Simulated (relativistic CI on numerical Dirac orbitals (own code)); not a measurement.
# One change at a time: Cf30+

Base calculation: Dirac-Coulomb-Breit CI, separate exchange-only KLI orbitals for each configuration, model QED (radiative potential, 1s self-energy scaled to tabulated hydrogen-like ionisation energies), unscaled Slater integrals.

Configurations in the expansion (outside the closed core [Kr] 4d10): 4f14 5s2 5p6, 4f14 5s2 5p5 5d, 4f14 5s 5p6 5d, 4f14 5s2 5p5 5f, 4f14 5s2 5p5 5g, 4f14 5s 5p6 5f, 4f14 5s2 5p5 6s, 4f14 5s 5p6 5g, 4f14 5s2 5p5 6p, 4f13 5s2 5p6 5d, 4f14 5s 5p6 6s, 4f14 5s2 5p5 6d, 4f14 5s 5p6 6p, 4f14 5s2 5p5 6f, 4f14 5s2 5p5 7s, 4f14 5p6 5d 5f, 4f14 5p6 5d2, 4f14 5p5 5d3, 4f14 5p5 5d2 5f, 4f14 5p5 5d2 5g, 4f14 5p5 5d2 6s, 4f14 5p6 5f2, 4f14 5p5 5d 5f2, 4f14 5p5 5f3, 4f14 5p5 5f2 5g, 4f14 5p5 5f2 6s, 4f14 5p6 5g2, 4f14 5p5 5d 5g2, 4f14 5p5 5f 5g2, 4f14 5p5 5g3, 4f14 5p5 5g2 6s. Double excitations out of closed p, d and f shells are left out; levels of such configurations are missing from the list, as are those of other unlisted configurations, and high levels can miss mixing partners. These lack a partner that the ground configuration has and come out too high: 4f14 5s2 5p5 6p, 4f13 5s2 5p6 5d, 4f14 5s2 5p5 6d, 4f14 5s2 5p5 6f, 4f14 5s2 5p5 7s.

Variants: (1) QED terms removed. Shifts of the energy above 4f14 5s2 5p6 1S_0, in cm⁻¹, for the lowest level and the first level of each name with at least 55 % of one term (blank where a level changes its place among those of its configuration and J or its character, or is not in the variant):

| Level | Base | Δ(1) |
| --- | --- | --- |
| 4f14 5s2 5p6 1S_0 | 0 | 0 |
| 4f14 5s2 5p5 5d 3P°_0 | 931283 | +1583 |
| 4f14 5s2 5p5 5d 3P°_1 | 959503 | +1566 |
| 4f14 5s2 5p5 5d 3F°_3 | 974494 | +1586 |
| 4f14 5s2 5p5 5d 3F°_4 | 1096193 | +1282 |
| 4f14 5s2 5p5 5d 3D°_3 | 1141195 | +1280 |
| 4f14 5s2 5p5 5d 3F°_2 | 1785449 | +1489 |
| 4f14 5s2 5p5 5f 3D_1 | 2300191 | +2696 |
| 4f14 5s2 5p5 5f 3D_2 | 2333649 | +2381 |
| 4f14 5s2 5p5 5f 3G_4 | 2363991 | +1537 |
| 4f14 5s2 5p5 5f 3F_3 | 2375094 | +1671 |
| 4f14 5s2 5p5 5f 3G_5 | 2383766 | +1415 |
| 4f14 5s2 5p5 5f 1F_3 | 2393137 | +1640 |
| 4f14 5s2 5p5 5f 3F_4 | 2421074 | +1412 |

At this charge energies of transitions that change n are usually good to better than 1 %, and those within a shell (Δn = 0) to a few per cent.

Ionisation energy from the two ground configurations alone: base 1003.33 eV. The NIST ASD value (theoretical) is 1010 eV.

LS names give the leading component of a level, which can be under half, so a name can repeat, a term be missing and a line seem to break the LS rules.

Run times: of two timed runs behind this, the shorter needed 4.6 s of wall time and the longer 6.5 s, on one thread of Arm Neoverse V2. The hosts were shared with other jobs.
